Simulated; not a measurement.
Basis sets compared for Ag(CO)Me (C2H3AgO). Total charge 0; singlet. Geometry PBE-D4/def2-SVP. The program on 4 threads of Intel Xeon on a shared host; times are rough, and most runs start from earlier orbitals.

```csv
atom,x (Å),y (Å),z (Å)
Ag1,-0.2446,0.3026,-0.4768
C2,-1.0608,1.2991,-2.0317
O3,-1.5275,1.8649,-2.9095
C4,0.5891,-0.7205,1.1256
H5,1.1448,-1.6155,0.7772
H6,-0.1976,-1.0579,1.8317
H7,1.2965,-0.0726,1.6835
```

In the def2 sets Ag takes a core potential, while STO-3G treats all electrons; there is no spin–orbit coupling.

STO-3G and 6-31G are all-electron sets without relativity, so their totals don't compare with the def2 sets.

Binding counts from free atoms (Ag doublet, C triplet, O triplet, H doublet) in the same basis, without a counterpoise term.

```
                         level  functions  energy (Eh)  HOMO (eV)  LUMO (eV)  binding per atom (eV)  wall time
                     HF/STO-3G         45   -5296.9395      -5.24       4.63                      –     0.71 s
                  HF/def2-TZVP        151    -298.4877      -8.39       1.16                   2.61      1.5 s
               PBE-D4/def2-SVP         88    -299.9041      -5.34      -3.19                   4.06      1.2 s
PBE-D4/def2-TZVP (with forces)        151    -300.1223      -5.48      -3.23                   4.04      2.5 s
           r2SCAN-D4/def2-TZVP        151    -300.2503      -5.59      -3.06                   3.92      3.2 s
              PBE0-D4/def2-SVP         88    -299.8809      -6.27      -2.26                   3.90      1.4 s
             PBE0-D4/def2-TZVP        151    -300.0960      -6.37      -2.26                   3.88      2.3 s
```

Task: Estimate the rows for PBE-D4/def2-TZVPD, r2SCAN-D4/def2-TZVPD, PBE0-D4/def2-TZVPD.

Result: 
| level | functions | energy (Eh) | HOMO (eV) | LUMO (eV) | binding per atom (eV) | wall time |
| --- | --- | --- | --- | --- | --- | --- |
| PBE-D4/def2-TZVPD | 181 | -300.1235 | -5.50 | -3.25 | 4.04 | 2.5 s |
| r2SCAN-D4/def2-TZVPD | 181 | -300.2512 | -5.61 | -3.08 | 3.92 | 3.9 s |
| PBE0-D4/def2-TZVPD | 181 | -300.0969 | -6.39 | -2.28 | 3.88 | 3.1 s |
